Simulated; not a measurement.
Input:

Input:
```yaml
crystal:
  periodic: [false, false, false]
  atoms:
    - {symbol: N, position_ang: [-0.00000000, -0.00000000, -1.25788699]}
    - {symbol: C, position_ang: [-0.00000000, -0.00000000, -0.07148921]}
    - {symbol: O, position_ang: [0.00000000, 0.00000000, 1.15426802]}
basis:
  gaussian:
    orbitals: STO-3G
hamiltonian:
  xc: {name: PBE0}
total_charge: -1
```

**Question.** Which total energy does the run end on?

**Answer.** -165.53658 Eh (PBE0/STO-3G). The basis has 15 functions.
